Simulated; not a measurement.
The krypton ion Kr4+, 32 electrons, occupied as [Ar] 3d10 4s2 4p2 (the NIST ground configuration).

Method: Dirac Kohn-Sham, exchange-only LDA, spin-unpolarised, spherical densities, point nucleus; open shells are shared between the two j in proportion to 2j + 1; computed with a radial shooting solver on a logarithmic mesh with Libxc functionals.

Energy parts (eV):
part                   energy
total              -75629.157
kinetic             77707.791
electron-nucleus  -181201.343
Hartree             30266.221
exchange            -2401.826

Orbitals (lengths in bohr, moments of r in powers of bohr; r(max) is where P^2 peaks; r(90%) holds 90 % of the orbital's charge):
| orbital | occ. | eigenvalue (eV) | <r^2> | r(90%) | <1/r> | r(max) |
|---|---|---|---|---|---|---|
| 1s1/2 | 2 | -14185.87 | 0.002324 | 0.0743 | 36.72 | 0.02711 |
| 2s1/2 | 2 | -1915.902 | 0.03976 | 0.284 | 8.216 | 0.1546 |
| 2p1/2 | 2 | -1738.306 | 0.03043 | 0.258 | 8.192 | 0.1211 |
| 2p3/2 | 4 | -1684.569 | 0.03187 | 0.263 | 7.908 | 0.1245 |
| 3s1/2 | 2 | -317.4448 | 0.3240 | 0.790 | 2.712 | 0.4675 |
| 3p1/2 | 2 | -254.6812 | 0.3331 | 0.814 | 2.601 | 0.4573 |
| 3p3/2 | 4 | -246.7359 | 0.3462 | 0.829 | 2.532 | 0.4661 |
| 3d3/2 | 4 | -136.8221 | 0.3726 | 0.901 | 2.291 | 0.4079 |
| 3d5/2 | 6 | -135.5079 | 0.3776 | 0.907 | 2.273 | 0.4106 |
| 4s1/2 | 2 | -71.5814 | 2.314 | 2.08 | 0.9387 | 1.282 |
| 4p1/2 | 0.666667 | -55.8744 | 2.858 | 2.33 | 0.8367 | 1.401 |
| 4p3/2 | 1.33333 | -54.8768 | 2.945 | 2.36 | 0.8217 | 1.425 |

The highest occupied level is 4p3/2 at -54.877 eV. For comparison, the ionisation energy in NIST's Atomic Spectra Database is 64.7 eV (semi-empirical). In exact Kohn-Sham theory the highest level is minus the ionisation energy, but local and semilocal functionals leave it too shallow, through self-interaction and a potential that decays too fast; potentials with the right tail come closer. The density falls to 0.001 e/bohr^3 at r = 3.06 bohr.

Beside tabulated values, note that spin-unpolarised runs miss the spin-polarisation part of the exchange energy of open shells.

Time and hardware: the run behind this took 0.13 s (wall time) on one thread of Arm Neoverse N1. The host was shared with other jobs.
